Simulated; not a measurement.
Dy, configuration [Xe] 4f10 6s2 (the NIST ground configuration). Calculated with a radial shooting solver on a logarithmic mesh with Libxc functionals: Dirac Kohn-Sham, PBE, spin-unpolarised, spherical densities, finite nucleus; open shells fill j = l - 1/2 first; Fermi nuclear charge, rms radius 5.2218 fm.

Unscreened Slater integrals over Kohn-Sham orbitals (eV). Large and small components are both included.

F0(4f7/2,4f7/2): 29.138
F2(4f7/2,4f7/2): 13.341
F4(4f7/2,4f7/2): 8.2805
F6(4f7/2,4f7/2): 5.9330
F0(4f7/2,4f5/2): 29.450
F2(4f7/2,4f5/2): 13.509
F4(4f7/2,4f5/2): 8.3886
G2(4f7/2,4f5/2): 13.477
G4(4f7/2,4f5/2): 8.3698
G6(4f7/2,4f5/2): 5.9984
F0(4f7/2,6s1/2): 7.8085
G3(4f7/2,6s1/2): 0.27407
F0(4f7/2,5p3/2): 18.497
F2(4f7/2,5p3/2): 6.3125
G2(4f7/2,5p3/2): 3.5058
G4(4f7/2,5p3/2): 2.6329
F0(4f5/2,4f5/2): 29.769
F2(4f5/2,4f5/2): 13.682
F4(4f5/2,4f5/2): 8.5008
F0(4f5/2,6s1/2): 7.8192
G3(4f5/2,6s1/2): 0.25933
F0(4f5/2,5p3/2): 18.592
F2(4f5/2,5p3/2): 6.2691
G2(4f5/2,5p3/2): 3.4149
G4(4f5/2,5p3/2): 2.5769
F0(6s1/2,6s1/2): 5.9712
F0(6s1/2,5p3/2): 7.5243
G1(6s1/2,5p3/2): 0.55050
F0(5p3/2,5p3/2): 15.518
F2(5p3/2,5p3/2): 8.3009

Cost: the calculation behind this took 0.18 s on one thread (processor not recorded).
